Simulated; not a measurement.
The same ligand exchange along the group F, Cl, Br.

Isolated molecules relaxed with PBE0-D4/def2-TZVP; ΔE leaves out vibrations. CBS: MP2 limit from def2 TZ/QZ plus the TZ coupled-cluster correction, frozen cores. DFT in def2-TZVPP. For Br, Ge outer-core shells are correlated without core-valence functions, which leaves a few kJ/mol of doubt a bond. Scalar relativity is left out up to krypton. One conformer a species, not always the lowest.

```tsv
reaction	CCSD(T)/CBS(def2) (kcal/mol)
`C[CH](F)[GeH3]` + `[SiH3][SiH2]S` → `[SiH3][SiH2][S][GeH3]` + `CCF`	?
`C[CH](Cl)[GeH3]` + `[SiH3][SiH2]S` → `[SiH3][SiH2][S][GeH3]` + `CCCl`	-17.4
`C[CH]([GeH3])Br` + `[SiH3][SiH2]S` → `[SiH3][SiH2][S][GeH3]` + `CCBr`	-16.6
```

Task: Fill in the missing values. (Best estimate.)

Result: the program gave: `C[CH](F)[GeH3]` + `[SiH3][SiH2]S` → `[SiH3][SiH2][S][GeH3]` + `CCF`: -19.9 kcal/mol.

Largest T1 diagnostic: 0.012, for `[SiH3][SiH2][S][GeH3]`.

Wall-clock times of runs on species here: PBE0-D4/def2-TZVP vibrational analysis (5 runs), 30 s to 2 min each. They ran on 2 to 4 threads of Arm Neoverse V1 or Arm Neoverse V2 (where recorded). Some shared hosts; development build.
